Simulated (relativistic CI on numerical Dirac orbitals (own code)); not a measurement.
Judd-Ofelt analysis for Bk⁵⁺

Calculated at this level of theory: Dirac-Coulomb-Breit CI, orbitals from a KLI potential per configuration, a model potential for QED, valence Slater integrals scaled by 0.8 (own radial code, finite nucleus).

Configuration 5f6 alone, in intermediate coupling. Take Ω₂ = 6.34, Ω₄ = 3.31, Ω₆ = 2.23 (10⁻²⁰ cm²) and refractive index n = 1.6 as given. A_ED = 64π⁴e²ν³ n(n² + 2)²/[27h(2J + 1)] Σ Ω_λ |U^λ|², in Gaussian units with ν in cm⁻¹, and A_MD is n³ times the free-ion magnetic-dipole rate; a dash marks a rate that is forbidden or under 2 % of the level's free-ion decay.

Emitting level 7F_2 at 9202 cm⁻¹ (radiative decay alone: multiphonon quenching in a host is left out, and the level can lie too high or too low):

| To | ν (cm⁻¹) | U² squared | U⁴ squared | U⁶ squared | Free-ion A(M1) (s⁻¹) |
| --- | --- | --- | --- | --- | --- |
| 5D_0 | 9202 | 0.0839 | 0.0000 | 0.0000 | - |
| 7F_1 | 4249 | 0.0389 | 0.0000 | 0.0000 | 6.74 |

Task: Give the rates, branching ratios and the radiative lifetime.

Result: The rates are:

| To | λ (nm) | A_ED (s⁻¹) | A_MD (s⁻¹) | β (%) |
| --- | --- | --- | --- | --- |
| 5D_0 | 1087 | 222 | 0 | 85.5 |
| 7F_1 | 2353 | 10.1 | 27.6 | 14.5 |

τ_rad = 3.85e-03 s. Computed level positions enter as ν³, so measured ones would change the rates. For the strongest line (1087 nm) and an assumed effective width Δλ = 35 nm (300 cm⁻¹), the Füchtbauer-Ladenburg formula σ = λ⁴A/(8πcn²Δλ) gives a peak emission cross-section of 0.45 × 10⁻²⁰ cm².

Timing: the calculation behind this took 0.2 s on one thread (processor not recorded).
